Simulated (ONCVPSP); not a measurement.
# revPBE ONCV dataset for U, scalar-relativistic all-electron reference.

```
Element                 : U
Generator               : ONCVPSP 4.0.1
Type                    : optimised norm-conserving Vanderbilt (ONCV)
Functional              : revPBE
Relativity              : scalar-relativistic
Frozen core             : [Xe] 4f14 5d10
Valence charge          : 14
Reference configuration : 5f3 6s2 6p6 6d1 7s1 7p1
Partial waves           : 6s+7s: rc 2.75 bohr, ncon 4, nbas 8, qcut 3.3 1/bohr, 2 projectors; 6p+7p: rc 2.90 bohr, ncon 5, nbas 9, qcut 4.4 1/bohr, 2 projectors; 6d: rc 2.50 bohr, ncon 5, nbas 9, qcut 3.2 1/bohr, 1 projector; 5f: rc 1.70 bohr, ncon 3, nbas 8, qcut 9.3 1/bohr, local
Local potential         : the f channel
Core correction         : Teter function, fcfact 1.75, rcfact 1.35
```

All-electron outer shells of the reference configuration (revPBE, scalar-relativistic, ld1.x):

| shell | level (eV) | outermost node (bohr) | outermost maximum (bohr) |
| --- | --- | --- | --- |
| 5p | -208.58 | 0.41 | 0.71 |
| 5d | -100.35 | 0.43 | 0.80 |
| 6s | -49.25 | 0.78 | 1.35 |
| 6p | -24.62 | 0.89 | 1.61 |
| 7s | -5.01 | 1.75 | 3.46 |
| 5f | -4.70 | 0.44 | 1.05 |
| 6d | -3.34 | 1.07 | 2.35 |
| 7p | -1.76 | 2.20 | 4.85 |

What the tests gave:

* Cutoffs needed: 35 Ha and 39 Ha (the cutoffs (Ha) at which the residual kinetic energy of the hardest occupied pseudo-wave falls to 1 and 0.1 mHa per electron)
* Ghost test: ghosts flagged at negative energy: s at -83.3 eV; GHOST(+) flagged for p at 1.53 eV, d at 14.7 eV; a true bound ghost makes a file unfit for plane-wave use
* Configuration tests: 2 of 4 tests not solved or not reliable
* rms error of d²Exc/dni dnj: 4.72 mHa without and 2.48 mHa with the model core

Generation and tests took about 4.8 s on one core of a shared server CPU.
